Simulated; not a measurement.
The numbers below are computed, except where a source is named.
All-electron atom: the californium ion Cf20+ in [Xe] 4f14 5d10. Code: a radial shooting solver on a logarithmic mesh with Libxc functionals. Model: Dirac Kohn-Sham, exchange-only PBE, spin-unpolarised, spherical densities, finite nucleus; Fermi nuclear charge, rms radius 5.84 fm (estimated from 0.836 A^(1/3) + 0.57 fm).

Unscreened Slater integrals over Kohn-Sham orbitals (hartree). Large and small components are both included. Empty in this configuration: 6s1/2.

| integral | value |
|---|---|
| F0(5d5/2,5d5/2) | 1.2349 |
| F2(5d5/2,5d5/2) | 0.65753 |
| F4(5d5/2,5d5/2) | 0.45331 |
| F0(5d5/2,5d3/2) | 1.2517 |
| F2(5d5/2,5d3/2) | 0.66517 |
| G2(5d5/2,5d3/2) | 0.66245 |
| G4(5d5/2,5d3/2) | 0.45680 |
| F0(5d5/2,5p3/2) | 1.2878 |
| F2(5d5/2,5p3/2) | 0.68340 |
| G1(5d5/2,5p3/2) | 0.86349 |
| G3(5d5/2,5p3/2) | 0.54979 |
| F0(5d5/2,5p1/2) | 1.3444 |
| G3(5d5/2,5p1/2) | 0.50405 |
| F0(5d5/2,6s1/2) | 0.96354 |
| G2(5d5/2,6s1/2) | 0.17407 |
| F0(5d3/2,5d3/2) | 1.2694 |
| F2(5d3/2,5d3/2) | 0.67484 |
| F0(5d3/2,5p3/2) | 1.3076 |
| F2(5d3/2,5p3/2) | 0.69680 |
| G1(5d3/2,5p3/2) | 0.88475 |
| G3(5d3/2,5p3/2) | 0.56420 |
| F0(5d3/2,5p1/2) | 1.3683 |
| G1(5d3/2,5p1/2) | 0.84335 |
| F0(5d3/2,6s1/2) | 0.97007 |
| G2(5d3/2,6s1/2) | 0.15852 |
| F0(5p3/2,5p3/2) | 1.3506 |
| F2(5p3/2,5p3/2) | 0.72837 |
| F0(5p3/2,5p1/2) | 1.4196 |
| G2(5p3/2,5p1/2) | 0.70894 |
| F0(5p3/2,6s1/2) | 0.98407 |
| G1(5p3/2,6s1/2) | 0.11548 |
| F0(5p1/2,5p1/2) | 1.5076 |
| F0(5p1/2,6s1/2) | 1.0069 |
| G1(5p1/2,6s1/2) | 0.092716 |
| F0(6s1/2,6s1/2) | 0.84378 |

The run behind this needed 0.17 s of wall time on one thread (processor not recorded).
